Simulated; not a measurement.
cis-[Cr(NCS)2(acac)2]- (C12H14CrN2O4S2⁻). The state is a quartet with charge -1. Geometry PBE-D4/def2-SVP.

```xyz
35

C    -0.235    1.546   -3.356
C     1.167   -2.906   -1.968
C    -1.502    1.965    0.334
C    -1.544    3.326    0.999
C    -2.703    1.369   -0.113
C    -2.771    0.086   -0.707
C    -4.118   -0.481   -1.108
C     2.835   -0.181    0.333
C     4.281    0.240    0.164
C     2.478   -1.040    1.399
C     1.153   -1.453    1.665
C     0.871   -2.341    2.862
Cr    0.134   -0.197   -0.776
N     0.002    0.830   -2.427
N     0.700   -1.860   -1.619
O    -0.338    1.452    0.229
O    -1.777   -0.673   -0.951
O     2.033    0.295   -0.536
O     0.128   -1.143    0.972
S    -0.547    2.520   -4.615
S     1.791   -4.325   -2.443
H    -2.574    3.688    1.177
H    -0.992    3.284    1.960
H    -1.010    4.056    0.355
H    -3.641    1.921    0.036
H    -4.966    0.158   -0.798
H    -4.233   -1.495   -0.673
H    -4.139   -0.604   -2.211
H     4.932   -0.110    0.987
H     4.659   -0.164   -0.798
H     4.335    1.345    0.088
H     3.272   -1.382    2.076
H     1.757   -2.488    3.508
H     0.520   -3.330    2.498
H     0.043   -1.906    3.457
```

HSE06 is defined as in plane-wave codes, on full-range PBE exchange. Single mean-field runs in def2-TZVP are fitted with def2-universal-jkfit. No other spin state of charge -1 was run. Another isomer (quartet) lies 0.09 eV lower at PBE0-D4/def2-TZVP; other spin states weren't run for this one.

Question: Estimate the α-spin orbital energies around the gap (eV) with PBE-D4/def2-TZVP, r2SCAN-D4/def2-TZVP, PBE0-D4/def2-SVP, PBE0-D4/def2-TZVP, HSE06-D4/def2-TZVP.

Answer: 
| orbital | PBE-D4/def2-TZVP | r2SCAN-D4/def2-TZVP | PBE0-D4/def2-SVP | PBE0-D4/def2-TZVP | HSE06-D4/def2-TZVP |
| --- | --- | --- | --- | --- | --- |
| HOMO−13 | -5.14 | -5.47 | -6.46 | -6.63 | -6.21 |
| HOMO−12 | -4.47 | -4.85 | -6.12 | -6.22 | -5.81 |
| HOMO−11 | -4.45 | -4.83 | -6.07 | -6.20 | -5.79 |
| HOMO−10 | -3.81 | -4.11 | -5.29 | -5.38 | -4.97 |
| HOMO−9 | -3.43 | -3.76 | -5.17 | -5.20 | -4.78 |
| HOMO−8 | -3.21 | -3.64 | -5.03 | -5.10 | -4.69 |
| HOMO−7 | -3.05 | -3.39 | -4.81 | -4.81 | -4.39 |
| HOMO−6 | -2.61 | -3.09 | -4.65 | -4.76 | -4.36 |
| HOMO−5 | -2.37 | -2.77 | -3.68 | -3.82 | -3.43 |
| HOMO−4 | -2.31 | -2.68 | -3.65 | -3.79 | -3.40 |
| HOMO−3 | -1.93 | -2.13 | -2.74 | -2.98 | -2.59 |
| HOMO−2 | -1.52 | -1.94 | -2.71 | -2.95 | -2.56 |
| HOMO−1 | -1.49 | -1.92 | -2.67 | -2.90 | -2.51 |
| HOMO | -1.35 | -1.79 | -2.65 | -2.85 | -2.46 |
| LUMO | 0.58 | 0.66 | 1.57 | 1.37 | 1.00 |
| LUMO+1 | 0.68 | 0.78 | 1.71 | 1.52 | 1.14 |
| LUMO+2 | 1.25 | 1.47 | 2.39 | 2.48 | 2.10 |
| LUMO+3 | 1.33 | 1.55 | 2.52 | 2.60 | 2.21 |
| LUMO+4 | 2.55 | 3.22 | 3.74 | 3.25 | 2.89 |
| LUMO+5 | 2.94 | 3.59 | 4.38 | 3.70 | 3.34 |
| β HOMO | -1.88 | -2.09 | -2.66 | -2.92 | -2.53 |
| β LUMO | 0.06 | 0.28 | 1.17 | 1.01 | 0.64 |

Time and hardware: 5 timed runs behind this (inputs of 35 atoms) took 6 to 10 s of wall time each (median 9.5 s), on one NVIDIA H100 GPU, with 4 threads of AMD EPYC 7R13. Among them: PBE0-D4/def2-TZVP single point, 6 s; PBE0-D4/def2-SVP single point, 7 s; PBE-D4/def2-TZVP single point, 9.5 s; r2SCAN-D4/def2-TZVP single point, 9.6 s. Launch command: `dft run in.yaml --threads 4 --pin off --events-out ev --progress --plain --max-ram 41984MiB --backend cuda --devices 0, --max-vram 37GiB`. The times give a sense of scale, and aren't a controlled comparison. The hosts and some GPUs were shared with other jobs. The program was a development build.
